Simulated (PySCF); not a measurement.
Isomers of C9H18.

All values: PBE0/pcSseg-1 (PySCF) at GFN2-xTB geometries, gas phase, one conformer each.

Question: Rank by HOMO energy, lowest first.
A. `[CH3:1][CH2:2][CH2:3]/[C:4]([CH3:5])=[C:6](\[CH3:7])[CH2:8][CH3:9]` with C1–C2–C3–C4 -179°, C2–C3–C4–C5 -83°, C4–C6–C8–C9 97°
B. `[CH3:1][CH2:2][CH2:3][CH:4]1[CH2:5][CH2:6][CH2:7][CH2:8][CH2:9]1` with C1–C2–C3–C4 174°, C2–C3–C4–C5 -170°, C3–C4–C5–C6 179°, C4–C5–C6–C7 58°, C5–C6–C7–C8 -57°, C6–C7–C8–C9 57°
C. `[CH3:1][CH:2]([CH3:3])[C@@H:4]1[CH2:5][CH2:6][C@@H:7]([CH3:8])[CH2:9]1` with C1–C2–C4–C5 -57°, C2–C4–C5–C6 -160°, C4–C5–C6–C7 42°, C5–C6–C7–C8 -155°, C6–C7–C9–C4 9°

Answer: C (-8.49 eV), B (-8.06 eV), A (-6.22 eV).

Question: Rank by LUMO energy, lowest first.
A. `[CH3:1][CH2:2][CH2:3]/[C:4]([CH3:5])=[C:6](\[CH3:7])[CH2:8][CH3:9]` with C1–C2–C3–C4 -179°, C2–C3–C4–C5 -83°, C4–C6–C8–C9 97°
B. `[CH3:1][CH:2]1[CH2:3][CH2:4][CH2:5][CH2:6][CH2:7][CH2:8][CH2:9]1` with C1–C2–C3–C4 -61°, C2–C3–C4–C5 -64°, C3–C4–C5–C6 -46°, C4–C5–C6–C7 103°
C. `[CH3:1][CH:2]([CH3:3])[C@@H:4]1[CH2:5][CH2:6][C@@H:7]([CH3:8])[CH2:9]1` with C1–C2–C4–C5 -57°, C2–C4–C5–C6 -160°, C4–C5–C6–C7 42°, C5–C6–C7–C8 -155°, C6–C7–C9–C4 9°

Answer: A (0.75 eV), B (1.34 eV), C (1.48 eV).

All values together:

```
                   SMILES  μ (D)  HOMO (eV)  LUMO (eV)  lowest IAO charge (e)  highest IAO charge (e)  lowest Hirshfeld charge (e)  highest Hirshfeld charge (e)
CC(C)[C@@H]1CC[C@@H](C)C1   0.12      -8.49       1.48             -0.417 (C)              +0.137 (H)                   -0.120 (C)                    +0.038 (H)
              CCCC1CCCCC1   0.09      -8.06       1.58             -0.415 (C)              +0.139 (H)                   -0.118 (C)                    +0.039 (H)
            CC(C)C1CCCCC1   0.06      -8.08       1.49             -0.418 (C)              +0.138 (H)                   -0.120 (C)                    +0.039 (H)
              CC1CCCCCCC1   0.09      -8.07       1.34             -0.417 (C)              +0.137 (H)                   -0.119 (C)                    +0.038 (H)
         CCC/C(C)=C(\C)CC   0.08      -6.22       0.75             -0.426 (C)              +0.148 (H)                   -0.120 (C)                    +0.042 (H)
          CC(C)(C)C1CCCC1   0.04      -8.50       1.28             -0.415 (C)              +0.136 (H)                   -0.120 (C)                    +0.038 (H)
```

Conformers: `[CH3:1][CH:2]([CH3:3])[C@@H:4]1[CH2:5][CH2:6][C@@H:7]([CH3:8])[CH2:9]1` with C1–C2–C4–C5 -57°, C2–C4–C5–C6 -160°, C4–C5–C6–C7 42°, C5–C6–C7–C8 -155°, C6–C7–C9–C4 9°; `[CH3:1][CH2:2][CH2:3][CH:4]1[CH2:5][CH2:6][CH2:7][CH2:8][CH2:9]1` with C1–C2–C3–C4 174°, C2–C3–C4–C5 -170°, C3–C4–C5–C6 179°, C4–C5–C6–C7 58°, C5–C6–C7–C8 -57°, C6–C7–C8–C9 57°; `[CH3:1][CH:2]([CH3:3])[CH:4]1[CH2:5][CH2:6][CH2:7][CH2:8][CH2:9]1` with C1–C2–C4–C5 -55°, C2–C4–C5–C6 -174°, C4–C5–C6–C7 -59°, C5–C6–C7–C8 57°, C6–C7–C8–C9 -56°; `[CH3:1][CH:2]1[CH2:3][CH2:4][CH2:5][CH2:6][CH2:7][CH2:8][CH2:9]1` with C1–C2–C3–C4 -61°, C2–C3–C4–C5 -64°, C3–C4–C5–C6 -46°, C4–C5–C6–C7 103°; `[CH3:1][CH2:2][CH2:3]/[C:4]([CH3:5])=[C:6](\[CH3:7])[CH2:8][CH3:9]` with C1–C2–C3–C4 -179°, C2–C3–C4–C5 -83°, C4–C6–C8–C9 97°; `[CH3:1][C:2]([CH3:3])([CH3:4])[CH:5]1[CH2:6][CH2:7][CH2:8][CH2:9]1` with C2–C5–C6–C7 -164°, C5–C6–C7–C8 43°, C6–C7–C8–C9 -34°, C7–C8–C9–C5 12°.

Run times: 6 timed runs behind this (PBE0/pcSseg-1 NMR shielding; inputs of 27 atoms) took 49 to 84 s of wall time each (median 74 s), on one thread of Arm Neoverse V1 (where recorded). Some hosts were shared with other jobs, which can slow a run.
